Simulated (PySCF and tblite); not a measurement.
Results of a calculation; reference values are marked as such.
Dynamics report: rearrangement

System: C8H9F, numbered as in [CH3:1][C:2]1=[CH:3][CH2:4][CH:5]=[CH:6][C:7]([F:8])=[CH:9]1.

Motion: shift of H on C4 from C4 to C7. Level: PBE0/pcSseg-1 + D3(BJ) on PBE0-D3(BJ)/def2-SVP stationary points, with GFN2-xTB thermal terms. Rates follow Eyring's equation with the number of equivalent paths and no tunnelling. Run with tblite and PySCF.

```
 point  symmetry  E(GFN2) kcal/mol  E(DFT) kcal/mol  ZPE change kcal/mol  lowest mode cm⁻¹  dipole D
 start        C1               0.0              0.0                 0.00               117      1.76
saddle        C1              32.6             36.9                -3.06             1186i      2.17
   end        C1               3.6              2.2                -0.32               116      2.04
```

```json
{"Electronic barrier": "36.9 kcal/mol", "Barrier with zero-point energy": "33.9 kcal/mol", "ΔH‡ (298 K)": "33.5 kcal/mol", "ΔS‡ (298 K, symmetry apart)": "-2.6 cal/(mol K)", "Paths": "1 equivalent path", "End point": "a different minimum", "Mean lifetime of the start against this motion at 298 K": "7×10⁴ years", "Cost": "4.2 min on 1 thread of AMD EPYC 9R45 96-Core, shared host (rough), peak memory 0.92 GiB, launched as `OMP_NUM_THREADS=1 python ens_run.py task.json out`"}
```

```
T/K  ΔG‡ kcal/mol      k s⁻¹  ΔG kcal/mol  k back s⁻¹
298          34.3  4.5×10⁻¹³          1.9   1.1×10⁻¹¹
350          34.5   2.2×10⁻⁹          1.9    3.5×10⁻⁸
400          34.6     1×10⁻⁶          1.9    1.1×10⁻⁵
500          35.0     0.0054          1.9       0.038
```

ΔG and ΔG‡ leave out symmetry numbers and mirror images; rates count paths: 1 out, 1 back.

Tunnelling of the moving H, left out here, will speed the real process.
